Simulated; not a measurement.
Reactions of H$_{8}$O$_{2}$Si$_{3}$ (`O[SiH](O)[SiH2][SiH3]`).

Gas-phase electronic energies from the program, PBE0-D4/def2-TZVP geometries. CCSD(T)/CBS is the MP2 limit (def2-TZVPP, def2-QZVPP) plus CCSD(T) − MP2 in def2-TZVPP, frozen cores. This one scheme is used for every species. Functionals use def2-TZVPP. def2 core potentials past Kr. For In, Se outer-core shells are correlated without core-valence functions, which leaves a few kJ/mol of doubt a bond. Scalar relativity is left out up to krypton. Each species was taken in one conformer, which may not be the lowest.

| reaction | B2PLYP (eV) |
| --- | --- |
| `O[SiH](O)[SiH2][SiH3]` + `B[SeH]` → `B[Se][SiH2][SiH3]` + `O[SiH2]O` | -0.63 |
| `O[SiH](O)[SiH2][SiH3]` + `BN[SiH2]Cl` → `BN([SiH2][SiH3])[SiH2]Cl` + `O[SiH2]O` | -0.39 |
| `O[SiH](O)[SiH2][SiH3]` → `O[Si]O` + disilane | 1.18 |
| `O[SiH](O)[SiH2][SiH3]` + HCl → `O[SiH](O)[SiH2]Cl` + SiH₄ | -0.88 |
| `O[SiH](O)[SiH2][SiH3]` + `[OH][In]([SH])[O][SiH3]` → `[SiH3][O][In]([SH])[O][SiH3]` + `O[SiH](O)[SiH3]` | -0.98 |
| `O[SiH](O)[SiH2][SiH3]` + `O[Si]O[SiH3]` → `[SiH3]O[Si]O[SiH3]` + `O[SiH](O)[SiH3]` | -0.94 |
| `O[SiH](O)[SiH2][SiH3]` + `C=C[Si](N)(O)Cl` → `C=C[Si](N)(Cl)O[SiH3]` + `O[SiH](O)[SiH3]` | -1.06 |
| `O[SiH](O)[SiH2][SiH3]` + NH₃ → `N[SiH](O)[SiH2][SiH3]` + H₂O | 0.49 |
| `O[SiH](O)[SiH2][SiH3]` → `O[SiH2][SiH3]` + `O[SiH]` | 2.14 |
| `O[SiH](O)[SiH2][SiH3]` + H–F → `O[SiH](O)F` + disilane | -1.85 |

**Question.** Give the CCSD(T)/CBS values in the same order. (Best estimate.)

**Answer.** Computed: -0.66, -0.44, 1.32, -0.82, -0.95, -0.88, -1.02, 0.44, 2.26, -1.73 eV.

Largest T1 diagnostic: 0.016, for `O[SiH]`.

Wall times of runs on species here (2 to 15 atoms): PBE0-D4/def2-TZVPP single point (25 runs), 0.15 to 9.5 s each on 2 to 4 threads, plus one NVIDIA H100 GPU for 5 of the runs; PBE0-D4/def2-TZVP vibrational analysis (18 runs), 0.8 s to 2.5 min each on 2 to 4 threads, plus one NVIDIA H100 GPU for one of the runs. They ran on various AMD EPYC, Arm Neoverse and Intel Xeon processors (where recorded). Some hosts and some GPUs were shared, and the program was a development build.
